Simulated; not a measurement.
Tl IV, 78 electrons, occupied as [Xe] 4f14 5d10 (the NIST ground configuration).

Method: Dirac Kohn-Sham, PBE, spin-unpolarised, spherical densities, finite nucleus; Fermi nuclear charge, rms radius 5.4759 fm; computed with a radial shooting solver on a logarithmic mesh with Libxc functionals.

Energy parts (eV):
part                       energy
total                  -551887.10
kinetic                 638929.69
electron-nucleus      -1391775.92
Hartree                 211328.54
exchange-correlation    -10369.41

Orbitals (lengths in bohr, moments of r in powers of bohr; <r^-3> diverges for s and p1/2; r(max) is where P^2 peaks; r(90%) holds 90 % of the orbital's charge):
[
 {"orbital": "1s1/2", "occ.": "2", "eigenvalue (eV)": "-85462.38", "r(90%)": "0.0299", "r(max)": "0.01003", "<r^-3>": "-"},
 {"orbital": "2s1/2", "occ.": "2", "eigenvalue (eV)": "-15228.78", "r(90%)": "0.107", "r(max)": "0.05837", "<r^-3>": "-"},
 {"orbital": "2p1/2", "occ.": "2", "eigenvalue (eV)": "-14624.82", "r(90%)": "0.0934", "r(max)": "0.04279", "<r^-3>": "-"},
 {"orbital": "2p3/2", "occ.": "4", "eigenvalue (eV)": "-12559.38", "r(90%)": "0.105", "r(max)": "0.05039", "<r^-3>": "22400"},
 {"orbital": "3s1/2", "occ.": "2", "eigenvalue (eV)": "-3656.969", "r(90%)": "0.261", "r(max)": "0.1642", "<r^-3>": "-"},
 {"orbital": "3p1/2", "occ.": "2", "eigenvalue (eV)": "-3383.339", "r(90%)": "0.252", "r(max)": "0.1530", "<r^-3>": "-"},
 {"orbital": "3p3/2", "occ.": "4", "eigenvalue (eV)": "-2924.172", "r(90%)": "0.275", "r(max)": "0.1684", "<r^-3>": "5261"},
 {"orbital": "3d3/2", "occ.": "4", "eigenvalue (eV)": "-2470.671", "r(90%)": "0.248", "r(max)": "0.1309", "<r^-3>": "921.9"},
 {"orbital": "3d5/2", "occ.": "6", "eigenvalue (eV)": "-2372.602", "r(90%)": "0.254", "r(max)": "0.1351", "<r^-3>": "756.6"},
 {"orbital": "4s1/2", "occ.": "2", "eigenvalue (eV)": "-838.9426", "r(90%)": "0.562", "r(max)": "0.3695", "<r^-3>": "-"},
 {"orbital": "4p1/2", "occ.": "2", "eigenvalue (eV)": "-720.8070", "r(90%)": "0.571", "r(max)": "0.3672", "<r^-3>": "-"},
 {"orbital": "4p3/2", "occ.": "4", "eigenvalue (eV)": "-609.1750", "r(90%)": "0.620", "r(max)": "0.3985", "<r^-3>": "1284"},
 {"orbital": "4d3/2", "occ.": "4", "eigenvalue (eV)": "-415.9061", "r(90%)": "0.646", "r(max)": "0.3903", "<r^-3>": "203.4"},
 {"orbital": "4d5/2", "occ.": "6", "eigenvalue (eV)": "-395.0748", "r(90%)": "0.662", "r(max)": "0.3998", "<r^-3>": "163.1"},
 {"orbital": "5s1/2", "occ.": "2", "eigenvalue (eV)": "-159.8805", "r(90%)": "1.25", "r(max)": "0.8093", "<r^-3>": "-"},
 {"orbital": "4f5/2", "occ.": "6", "eigenvalue (eV)": "-145.6245", "r(90%)": "0.740", "r(max)": "0.3558", "<r^-3>": "35.24"},
 {"orbital": "4f7/2", "occ.": "8", "eigenvalue (eV)": "-141.0248", "r(90%)": "0.750", "r(max)": "0.3603", "<r^-3>": "33.41"},
 {"orbital": "5p1/2", "occ.": "2", "eigenvalue (eV)": "-120.2226", "r(90%)": "1.36", "r(max)": "0.8506", "<r^-3>": "-"},
 {"orbital": "5p3/2", "occ.": "4", "eigenvalue (eV)": "-100.0054", "r(90%)": "1.50", "r(max)": "0.9287", "<r^-3>": "228.6"},
 {"orbital": "5d3/2", "occ.": "4", "eigenvalue (eV)": "-45.6883", "r(90%)": "1.99", "r(max)": "1.093", "<r^-3>": "23.17"},
 {"orbital": "5d5/2", "occ.": "6", "eigenvalue (eV)": "-43.3809", "r(90%)": "2.06", "r(max)": "1.126", "<r^-3>": "18.06"}
]

The highest occupied level is 5d5/2 at -43.381 eV. Summed over all electrons, <r^2> = 37.51 bohr^2, which gives a Langevin (diamagnetic) susceptibility term of -29.7 x 10^-6 cm^3/mol. The density falls to 0.001 e/bohr^3 at r = 3.21 bohr.

Run on one thread of a shared host, so times are rough (AMD EPYC 7R43 64-Core Processor): 0.15 s of CPU time, 0.15 s wall, 15 iterations on 2213 mesh points.
